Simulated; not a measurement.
The gradient vanishes at this geometry of TiF4 (point group D2d).

```xyz
5

Ti     0.0000     0.0000     0.0001
F      1.1847     0.9851    -1.0699
F      0.8593    -1.2744     1.0754
F     -1.1892    -1.0573    -0.9931
F     -0.8547     1.3466     0.9873
```
Charge 0, spin multiplicity 3.

### Question
A frequency calculation with PBE/def2-TZVP, unrestricted follows. What does it show?

### Answer
Saddle of order 3, 143i, 143i, 116i cm⁻¹. Harmonic wavenumbers (cm⁻¹): 143i, 143i, 116i, 129, 154, 326, 326, 494, 552. The lowest imaginary mode moves mainly Ti1, F5, F2, F4, F3. Stepping along it and relaxing lowers the energy by 16.2 kcal/mol: the bonds are kept (that point against this one: F–Ti 1.78/1.97 against 1.88 Å; sorted bond angles differing by up to 42°, perhaps another electronic state), and the point group is then C2v (minimum). At the final point <S²> = 2.00. The multiplicity was held at 3; other spin states were not compared, and one may lie lower.
